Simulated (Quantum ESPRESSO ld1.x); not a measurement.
Values are calculated unless marked as measured or tabulated.
Th V, 86 electrons, occupied as [Xe] 4f14 5d10 6p6 7p2 (not the ground configuration). Level of theory: Dirac Kohn-Sham, PBEsol, spin-unpolarised, spherical densities, point nucleus; open shells fill j = l - 1/2 first (ld1.x of Quantum ESPRESSO 7.5).

Unscreened Slater integrals over Kohn-Sham orbitals (eV). Large and small components are both included. Empty in this configuration: 6s1/2.

F0(7p1/2,7p1/2): 7.3711
F0(7p1/2,6p3/2): 8.8249
G2(7p1/2,6p3/2): 0.81704
F0(7p1/2,6p1/2): 8.9707
G0(7p1/2,6p1/2): 0.52541
F0(7p1/2,5d5/2): 9.5605
G3(7p1/2,5d5/2): 0.44839
F0(7p1/2,6s1/2): 9.0901
G1(7p1/2,6s1/2): 0.83031
F0(6p3/2,6p3/2): 13.690
F2(6p3/2,6p3/2): 7.5511
F0(6p3/2,6p1/2): 14.327
G2(6p3/2,6p1/2): 7.5293
F0(6p3/2,5d5/2): 16.506
F2(6p3/2,5d5/2): 5.7811
G1(6p3/2,5d5/2): 1.7293
G3(6p3/2,5d5/2): 1.6853
F0(6p3/2,6s1/2): 14.829
G1(6p3/2,6s1/2): 9.0478
F0(6p1/2,6p1/2): 15.117
F0(6p1/2,5d5/2): 17.923
G3(6p1/2,5d5/2): 2.4474
F0(6p1/2,6s1/2): 15.753
G1(6p1/2,6s1/2): 10.876
F0(5d5/2,5d5/2): 26.195
F2(5d5/2,5d5/2): 13.919
F4(5d5/2,5d5/2): 9.4793
F0(5d5/2,6s1/2): 19.216
G2(5d5/2,6s1/2): 3.6318
F0(6s1/2,6s1/2): 16.511

Run time: the run behind this took 0.95 s of wall time on one thread of Intel Xeon at 2.6 GHz. The host was shared with other jobs, which can slow a run.
